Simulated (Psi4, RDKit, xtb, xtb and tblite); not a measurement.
Torsional profile of C₁₁H₉NS, SMILES C(=Cc1cccs1)c1cccnc1. Scanned: dihedral C2–C1–C8–C9; all other coordinates were relaxed at GFN2-xTB. Points at φ and −φ are mirror images. Heavy atoms are numbered in the order of the SMILES C(=Cc1cccs1)c1cccnc1, hydrogens after them in the order of the atoms that carry them; the mirror image has the same energies with the sign of each dihedral reversed.

Levels of theory: GFN1-xTB // GFN2-xTB (xtb); MMFF94 // GFN2-xTB (RDKit); GFN2-xTB (xtb and tblite); PBE-D3(BJ)/def2-SVP // GFN2-xTB (Psi4).

Energies relative to the lowest point of each profile, in kJ/mol; the last columns give the difference from PBE-D3(BJ):

```csv
φ / °,GFN1-xTB,MMFF94,GFN2-xTB,PBE-D3(BJ)/def2-SVP,GFN1-xTB − PBE-D3(BJ)/def2-SVP,MMFF94 − PBE-D3(BJ)/def2-SVP,GFN2-xTB − PBE-D3(BJ)/def2-SVP
-165,0.8,2.6,0.4,2.4,-1.6,0.2,-2.0
-150,2.5,1.5,2.0,5.0,-2.5,-3.4,-3.0
-135,6.1,1.5,5.6,10.1,-4.0,-8.5,-4.4
-120,11.2,2.2,11.0,17.2,-6.0,-15.0,-6.2
-105,16.0,2.7,16.2,24.3,-8.3,-21.6,-8.1
-90,18.0,3.3,18.4,27.6,-9.6,-24.3,-9.2
-75,16.1,2.7,16.3,24.8,-8.7,-22.1,-8.5
-60,11.4,1.0,11.2,18.0,-6.6,-17.0,-6.8
-45,6.1,0.0,5.8,10.3,-4.2,-10.3,-4.6
-30,2.4,0.5,2.2,4.5,-2.1,-4.0,-2.3
-15,0.5,1.9,0.6,1.1,-0.6,0.8,-0.5
0,0.0,2.7,0.2,0.0,0.0,2.7,0.2
15,0.5,1.9,0.6,1.1,-0.6,0.8,-0.5
30,2.4,0.5,2.2,4.5,-2.1,-4.0,-2.3
45,6.1,0.0,5.8,10.3,-4.2,-10.3,-4.6
60,11.4,1.0,11.2,18.0,-6.6,-17.0,-6.8
75,16.1,2.7,16.3,24.8,-8.7,-22.1,-8.5
90,18.0,3.3,18.4,27.6,-9.6,-24.3,-9.2
105,16.0,2.7,16.2,24.3,-8.3,-21.6,-8.1
120,11.2,2.2,11.0,17.2,-6.0,-15.0,-6.2
135,6.1,1.5,5.6,10.1,-4.0,-8.5,-4.4
150,2.5,1.5,2.0,5.0,-2.5,-3.4,-3.0
165,0.8,2.6,0.4,2.4,-1.6,0.2,-2.0
180,0.3,3.3,0.0,1.6,-1.3,1.7,-1.6
```

GFN1-xTB is furthest from PBE-D3(BJ)/def2-SVP at -90 (-9.6 kJ/mol, below); its mean absolute difference over the points is 4.6 kJ/mol.

MMFF94 is furthest from PBE-D3(BJ)/def2-SVP at -90 (-24.3 kJ/mol, below); its mean absolute difference over the points is 10.8 kJ/mol.

GFN2-xTB is furthest from PBE-D3(BJ)/def2-SVP at -90 (-9.2 kJ/mol, below); its mean absolute difference over the points is 4.7 kJ/mol.
